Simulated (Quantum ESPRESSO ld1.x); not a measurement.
Task: The aim is neutral plutonium in [Rn] 5f6 7s2. This ld1.x (Quantum ESPRESSO 7.5) run was made with `OMP_NUM_THREADS=1 ld1.x < ld1.in > ld1.out`. Can the result be used? Name any fault.

```
 &input
    zed=94.0,
    iswitch=1,
    rel=1,
    dft='PZ',
    config='[Rn] 5f6 7s2 7p2',
    prefix='ld1',
    max_out_wfc=37,
    file_charge='ld1.rho',
 /
```

Output (excerpt):

```
     Program LD1 v.7.5 starts

     Message from routine scf:
     warning: convergence not achieved
     --------------------------- All-electron run ----------------------------

     scalar relativistic calculation

     atomic number is 94.00
     dft =PZ   lsd =0 sic =0 latt =0  beta=0.20 tr2=1.0E-14
     Exchange-correlation= PZ
                           (   1   1   0   0   0   0   0)
     mesh =2145 r(mesh) = 100.35413 a.u. xmin = -8.00 dx = 0.00800
     1 Ry =  13.60569312 eV, c = 137.03599908

     n l     nl                  e(Ry)          e(Ha)          e(eV)
     1 0     1S 1( 2.00)     -8990.8423     -4495.4212   -122326.6419
     2 0     2S 1( 2.00)     -1695.3267      -847.6634    -23066.0952
     2 1     2P 1( 6.00)     -1396.9496      -698.4748    -19006.4672
     3 0     3S 1( 2.00)      -431.2614      -215.6307     -5867.6105
     3 1     3P 1( 6.00)      -348.9424      -174.4712     -4747.6030
     4 0     4S 1( 2.00)      -111.5044       -55.7522     -1517.0943
     4 1     4P 1( 6.00)       -84.6561       -42.3281     -1151.8053
     3 2     3D 1(10.00)      -280.1150      -140.0575     -3811.1590
     5 0     5S 1( 2.00)       -25.3287       -12.6644      -344.6147
     5 1     5P 1( 6.00)       -16.9093        -8.4547      -230.0628
     4 2     4D 1(10.00)       -58.5469       -29.2734      -796.5707
     6 0     6S 1( 2.00)        -4.0896        -2.0448       -55.6413
     5 2     5D 1(10.00)        -8.3071        -4.1535      -113.0235
     4 3     4F 1(14.00)       -31.1467       -15.5733      -423.7718
     6 1     6P 1( 6.00)        -2.0907        -1.0453       -28.4452
     5 3     5F 1( 6.00)        -0.6281        -0.3140        -8.5452
     7 0     7S 1( 2.00)        -0.6207        -0.3104        -8.4457
     7 1     7P 1( 2.00)        -0.3590        -0.1795        -4.8851

     final scf error:  3.1E+00 reached in 201 iterations

     Etot =  -59289.349104 Ry,  -29644.674552 Ha, -806672.689368 eV

     Ekin =   70107.997030 Ry,   35053.998515 Ha,  953867.893060 eV
     Encl = -150519.960857 Ry,  -75259.980428 Ha,-2047928.396303 eV
     Eh   =   22077.054718 Ry,   11038.527359 Ha,  300373.631552 eV
     Exc  =    -954.439995 Ry,    -477.219998 Ha,  -12985.817678 eV
```

Result: No (not converged). The line at issue: config='[Rn] 5f6 7s2 7p2'. The string holds 96 electrons for Z = 94, so the species has charge -2 and is not the one meant. The extra electrons are not bound, and the cycle does not converge. The sound input gives -29556.463 hartree.

Time and hardware: of two timed runs behind this (1 unconverged or failed), the shorter lasted 0.93 s of wall time and the longer 4 s, on one thread (processor not recorded).
